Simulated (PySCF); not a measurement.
PySCF input (M06-L/def2-TZVPD):

```python
from pyscf import gto, scf, dft

mol = gto.M(
    atom='''
    P    -0.06749770   -0.08696972   -0.56484595
    O     0.05549852    0.13697337    0.97144688
    H     1.31307843    0.16633008   -0.82689104
    H    -0.74460107    0.04242879    1.52800534
    ''',
    basis='def2-tzvpd',
    charge=1,
    spin=0,
    verbose=4,
)

mf = dft.RKS(mol, xc='m06l').density_fit(auxbasis='def2-universal-jkfit')
mf.grids.level = 4
mf.conv_tol = 1e-9
mf.max_cycle = 100
mf.max_memory = 1500
mf.kernel()
if not mf.converged:
    mf = mf.newton()
    mf.kernel(mf.make_rdm1())
mf.analyze()
```

Output:

```
PySCF version 2.14.0

[INPUT] verbose = 4
[INPUT] num. atoms = 4
[INPUT] num. electrons = 24
[INPUT] charge = 1
[INPUT] spin (= nelec alpha-beta = 2S) = 0
[INPUT] symmetry False subgroup None
[INPUT] Mole.unit = angstrom
[INPUT] Symbol           X                Y                Z      unit          X                Y                Z       unit  Magmom
[INPUT]  1 P     -0.067497700000  -0.086969720000  -0.564845950000 AA   -0.127552167038  -0.164348951930  -1.067404148070 Bohr   0.0
[INPUT]  2 O      0.055498520000   0.136973370000   0.971446880000 AA    0.104877003119   0.258842155659   1.835768547763 Bohr   0.0
[INPUT]  3 H      1.313078430000   0.166330080000  -0.826891040000 AA    2.481358612774   0.314318297477  -1.562597600457 Bohr   0.0
[INPUT]  4 H     -0.744601070000   0.042428790000   1.528005340000 AA   -1.407092094358   0.080178792897   2.887511609473 Bohr   0.0

nuclear repulsion = 56.3568767325299
number of shells = 39
number of NR pGTOs = 146
number of NR cGTOs = 101
basis = def2-tzvpd
ecp = {}

******** <class 'pyscf.df.df_jk.DFRKS'> ********
method = DFRKS
initial guess = minao
damping factor = 0
level_shift factor = 0
DIIS = <class 'pyscf.scf.diis.CDIIS'>
diis_start_cycle = 1
diis_space = 8
diis_damp = 0
SCF conv_tol = 1e-09
SCF conv_tol_grad = None
SCF max_cycles = 100
direct_scf = False
XC library pyscf.dft.libxc version 7.1.2
    S. Lehtola, C. Steigemann, M. J. T. Oliveira, and M. A. L. Marques,  SoftwareX 7, 1–5 (2018)
XC functionals = m06l
    Y. Zhao and D. G. Truhlar,  J. Chem. Phys. 125, 194101 (2006)
    Y. Zhao and D. G. Truhlar,  J. Chem. Phys. 125, 194101 (2006)
    Y. Zhao and D. G. Truhlar,  Theor. Chem. Acc. 120, 215 (2008)
radial grids:
    Treutler-Ahlrichs [JCP 102, 346 (1995); DOI:10.1063/1.469408] (M4) radial grids

becke partition: Becke, JCP 88, 2547 (1988); DOI:10.1063/1.454033
pruning grids: <function nwchem_prune>
grids dens level: 4
symmetrized grids: False
atomic radii adjust function: <function treutler_atomic_radii_adjust>
small_rho_cutoff = 0
Set gradient conv threshold to 3.16228e-05
Initial guess from minao.
tot grids = 88752
init E= -417.916983564032
  HOMO = -0.303590608141199  LUMO = -0.181827989058462  gap/eV = 3.31333
cycle= 1 E= -417.384511794318  delta_E= 0.532  |g|= 0.675  |ddm|= 1.75
  HOMO = -0.487734564365425  LUMO = -0.409637347121304  gap/eV = 2.12513
cycle= 2 E= -416.56714641199  delta_E= 0.817  |g|= 1.97  |ddm|= 1.41
  HOMO = -0.543587728956425  LUMO = -0.435877071224091  gap/eV = 2.93096
cycle= 3 E= -417.463251392922  delta_E= -0.896  |g|= 0.181  |ddm|= 1.09
  HOMO = -0.536196734460852  LUMO = -0.424552874511612  gap/eV = 3.03798
cycle= 4 E= -417.471251328317  delta_E= -0.008  |g|= 0.0604  |ddm|= 0.245
  HOMO = -0.537723946464141  LUMO = -0.427750913026692  gap/eV = 2.99252
cycle= 5 E= -417.472165787582  delta_E= -0.000914  |g|= 0.0153  |ddm|= 0.0881
  HOMO = -0.536770921290902  LUMO = -0.426801455614338  gap/eV = 2.99242
cycle= 6 E= -417.472237992649  delta_E= -7.22e-05  |g|= 0.00243  |ddm|= 0.0187
  HOMO = -0.536889965686754  LUMO = -0.426946940627793  gap/eV = 2.99170
cycle= 7 E= -417.472239641918  delta_E= -1.65e-06  |g|= 0.000536  |ddm|= 0.00536
  HOMO = -0.536836730552224  LUMO = -0.426879716825454  gap/eV = 2.99208
cycle= 8 E= -417.472239698473  delta_E= -5.66e-08  |g|= 0.000109  |ddm|= 0.00127
  HOMO = -0.536833220056302  LUMO = -0.426876971575233  gap/eV = 2.99206
cycle= 9 E= -417.472239701896  delta_E= -3.42e-09  |g|= 1.83e-05  |ddm|= 0.000466
  HOMO = -0.536829713362337  LUMO = -0.426874121077667  gap/eV = 2.99204
cycle= 10 E= -417.472239701996  delta_E= -1.01e-10  |g|= 6.76e-06  |ddm|= 7.38e-05
  HOMO = -0.53683072506594  LUMO = -0.426875163427091  gap/eV = 2.99204
Extra cycle  E= -417.472239701999  delta_E= -2.73e-12  |g|= 6.76e-06  |ddm|= 1.43e-05
converged SCF energy = -417.472239701999
**** SCF Summaries ****
Total Energy =                        -417.472239701999115
Nuclear Repulsion Energy =              56.356876732529940
One-electron Energy =                 -680.956217307649240
Two-electron Energy =                  207.127100873120185
Two-electron Coulomb Energy =          239.421099664712273
DFT Exchange-Correlation Energy =      -32.293998791592088
HOMO-LUMO gap [eV] =                     2.992043232800612
**** MO energy ****
MO #1   energy= -77.1239504215254  occ= 2
MO #2   energy= -19.3168879777663  occ= 2
MO #3   energy= -6.87185244366783  occ= 2
MO #4   energy= -4.98911109308575  occ= 2
MO #5   energy= -4.98129195879445  occ= 2
MO #6   energy= -4.97446222797733  occ= 2
MO #7   energy= -1.33085247520852  occ= 2
MO #8   energy= -0.900373022780535 occ= 2
MO #9   energy= -0.733289796876527 occ= 2
MO #10  energy= -0.684893065837759 occ= 2
MO #11  energy= -0.654290478591046 occ= 2
MO #12  energy= -0.53683072506594  occ= 2
MO #13  energy= -0.426875163427091 occ= 0
MO #14  energy= -0.277797145161166 occ= 0
MO #15  energy= -0.205896518460506 occ= 0
MO #16  energy= -0.166476009595174 occ= 0
MO #17  energy= -0.130101046141761 occ= 0
MO #18  energy= -0.113187657908546 occ= 0
MO #19  energy= -0.0951836363244349 occ= 0
MO #20  energy= -0.0895167968002615 occ= 0
MO #21  energy= -0.065236406370539 occ= 0
MO #22  energy= -0.0423244156950401 occ= 0
MO #23  energy= -0.0375674210498221 occ= 0
MO #24  energy= -0.0272216931903018 occ= 0
MO #25  energy= 0.00417127061981062 occ= 0
MO #26  energy= 0.0201400550080573 occ= 0
MO #27  energy= 0.0461224302660027 occ= 0
MO #28  energy= 0.0578929265377184 occ= 0
MO #29  energy= 0.0740233499887707 occ= 0
MO #30  energy= 0.0855420090335972 occ= 0
MO #31  energy= 0.124044956305241  occ= 0
MO #32  energy= 0.128104850347329  occ= 0
MO #33  energy= 0.134945575200691  occ= 0
MO #34  energy= 0.155922677036353  occ= 0
MO #35  energy= 0.162400681701103  occ= 0
MO #36  energy= 0.171549264236925  occ= 0
MO #37  energy= 0.17352573912753   occ= 0
MO #38  energy= 0.208634350307225  occ= 0
MO #39  energy= 0.223577686499796  occ= 0
MO #40  energy= 0.267238127905489  occ= 0
MO #41  energy= 0.272687654338317  occ= 0
MO #42  energy= 0.323336776456877  occ= 0
MO #43  energy= 0.36735190675431   occ= 0
MO #44  energy= 0.381039890074269  occ= 0
MO #45  energy= 0.408165398929448  occ= 0
MO #46  energy= 0.455149243148053  occ= 0
MO #47  energy= 0.498337081920728  occ= 0
MO #48  energy= 0.502638895347559  occ= 0
MO #49  energy= 0.562969399199909  occ= 0
MO #50  energy= 0.572413800223186  occ= 0
MO #51  energy= 0.698786476343322  occ= 0
MO #52  energy= 0.783257340642365  occ= 0
MO #53  energy= 0.970141709139661  occ= 0
MO #54  energy= 0.992626386028557  occ= 0
MO #55  energy= 1.01027591632644   occ= 0
MO #56  energy= 1.03870014793861   occ= 0
MO #57  energy= 1.04151328047515   occ= 0
MO #58  energy= 1.05825537850677   occ= 0
MO #59  energy= 1.07705508707581   occ= 0
MO #60  energy= 1.13756210973147   occ= 0
MO #61  energy= 1.21227979967637   occ= 0
MO #62  energy= 1.22017738532272   occ= 0
MO #63  energy= 1.30369112196245   occ= 0
MO #64  energy= 1.33322151564862   occ= 0
MO #65  energy= 1.36710290585297   occ= 0
MO #66  energy= 1.38197181226578   occ= 0
MO #67  energy= 1.49727276308069   occ= 0
MO #68  energy= 1.53847473368703   occ= 0
MO #69  energy= 1.57584883637272   occ= 0
MO #70  energy= 1.74272144555868   occ= 0
MO #71  energy= 1.84242287563594   occ= 0
MO #72  energy= 1.86050083646658   occ= 0
MO #73  energy= 1.88710785379896   occ= 0
MO #74  energy= 1.97628856079569   occ= 0
MO #75  energy= 2.03119281746568   occ= 0
MO #76  energy= 2.19128871027897   occ= 0
MO #77  energy= 2.32906240040914   occ= 0
MO #78  energy= 2.48513201949947   occ= 0
MO #79  energy= 2.58316524347918   occ= 0
MO #80  energy= 2.62407550827691   occ= 0
MO #81  energy= 2.66622567647573   occ= 0
MO #82  energy= 2.85800942547161   occ= 0
MO #83  energy= 3.35617956679533   occ= 0
MO #84  energy= 3.67634936471055   occ= 0
MO #85  energy= 4.95492818589084   occ= 0
MO #86  energy= 5.00297730929374   occ= 0
MO #87  energy= 5.14338554645118   occ= 0
MO #88  energy= 5.14795122344795   occ= 0
MO #89  energy= 5.21682535622007   occ= 0
MO #90  energy= 5.31962578950033   occ= 0
MO #91  energy= 6.02018086471027   occ= 0
MO #92  energy= 6.24004089001349   occ= 0
MO #93  energy= 6.34306073622584   occ= 0
MO #94  energy= 6.41386220896121   occ= 0
MO #95  energy= 6.68546001495024   occ= 0
MO #96  energy= 6.87137177757822   occ= 0
MO #97  energy= 7.01434829915713   occ= 0
MO #98  energy= 7.17123257279331   occ= 0
MO #99  energy= 7.70361235567634   occ= 0
MO #100 energy= 14.6573552837321   occ= 0
MO #101 energy= 43.6499306537972   occ= 0
 ** Mulliken pop on meta-lowdin orthogonal AOs  **
 ** Mulliken pop  **
pop of  0 P 1s            1.99996
pop of  0 P 2s            1.99639
pop of  0 P 3s            1.71973
pop of  0 P 4s            0.01050
pop of  0 P 5s            0.00159
pop of  0 P 6s            0.00065
pop of  0 P 2px           1.99990
pop of  0 P 2py           1.99977
pop of  0 P 2pz           1.99988
pop of  0 P 3px           1.14736
pop of  0 P 3py           0.39726
pop of  0 P 3pz           0.62283
pop of  0 P 4px           0.01790
pop of  0 P 4py           0.00860
pop of  0 P 4pz           0.01129
pop of  0 P 5px           0.00028
pop of  0 P 5py           0.00025
pop of  0 P 5pz           0.00371
pop of  0 P 6px           0.00066
pop of  0 P 6py           0.00027
pop of  0 P 6pz           0.00038
pop of  0 P 3dxy          0.00161
pop of  0 P 3dyz          0.01272
pop of  0 P 3dz^2         0.01115
pop of  0 P 3dxz          0.00979
pop of  0 P 3dx2-y2       0.00983
pop of  0 P 4dxy          0.00009
pop of  0 P 4dyz          0.00138
pop of  0 P 4dz^2         0.00111
pop of  0 P 4dxz          0.00250
pop of  0 P 4dx2-y2       0.00056
pop of  0 P 5dxy          0.00001
pop of  0 P 5dyz          0.00015
pop of  0 P 5dz^2         0.00205
pop of  0 P 5dxz          0.00011
pop of  0 P 5dx2-y2       0.00003
pop of  0 P 4f-3          0.00009
pop of  0 P 4f-2          0.00003
pop of  0 P 4f-1          0.00061
pop of  0 P 4f+0          0.00066
pop of  0 P 4f+1          0.00039
pop of  0 P 4f+2          0.00011
pop of  0 P 4f+3          0.00022
pop of  1 O 1s            1.99997
pop of  1 O 2s            1.65794
pop of  1 O 3s            0.00307
pop of  1 O 4s            0.00165
pop of  1 O 5s            0.00046
pop of  1 O 6s            0.00044
pop of  1 O 2px           1.67366
pop of  1 O 2py           1.62020
pop of  1 O 2pz           1.48009
pop of  1 O 3px           0.00410
pop of  1 O 3py           0.00031
pop of  1 O 3pz           0.00429
pop of  1 O 4px           0.00299
pop of  1 O 4py           0.00257
pop of  1 O 4pz           0.00133
pop of  1 O 5px           0.00047
pop of  1 O 5py           0.00049
pop of  1 O 5pz           0.00247
pop of  1 O 3dxy          0.00210
pop of  1 O 3dyz          0.00369
pop of  1 O 3dz^2         0.00618
pop of  1 O 3dxz          0.00393
pop of  1 O 3dx2-y2       0.00436
pop of  1 O 4dxy          0.00045
pop of  1 O 4dyz          0.00072
pop of  1 O 4dz^2         0.00138
pop of  1 O 4dxz          0.00056
pop of  1 O 4dx2-y2       0.00071
pop of  1 O 5dxy          0.00006
pop of  1 O 5dyz          0.00013
pop of  1 O 5dz^2         0.00066
pop of  1 O 5dxz          0.00074
pop of  1 O 5dx2-y2       0.00024
pop of  1 O 4f-3          0.00004
pop of  1 O 4f-2          0.00003
pop of  1 O 4f-1          0.00035
pop of  1 O 4f+0          0.00052
pop of  1 O 4f+1          0.00032
pop of  1 O 4f+2          0.00027
pop of  1 O 4f+3          0.00012
pop of  2 H 1s            0.92493
pop of  2 H 2s            0.01518
pop of  2 H 3s            0.00098
pop of  2 H 2px           0.00519
pop of  2 H 2py           0.00023
pop of  2 H 2pz           0.00088
pop of  2 H 3px           0.00063
pop of  2 H 3py           0.00084
pop of  2 H 3pz           0.00147
pop of  3 H 1s            0.54723
pop of  3 H 2s            0.00979
pop of  3 H 3s            0.00710
pop of  3 H 2px           0.00079
pop of  3 H 2py           0.00021
pop of  3 H 2pz           0.00195
pop of  3 H 3px           0.00123
pop of  3 H 3py           0.00108
pop of  3 H 3pz           0.00188
 ** Mulliken atomic charges  **
charge of    0P =      1.00563
charge of    1O =     -0.48404
charge of    2H =      0.04968
charge of    3H =      0.42873

WARN: System has nonzero charge 1; the dipole moment is origin-dependent.
Location of origin: [0. 0. 0.]

Dipole moment(X, Y, Z, Debye): -0.88033, -0.22177, -0.29977
```

It need not be the lowest isomer of its formula.
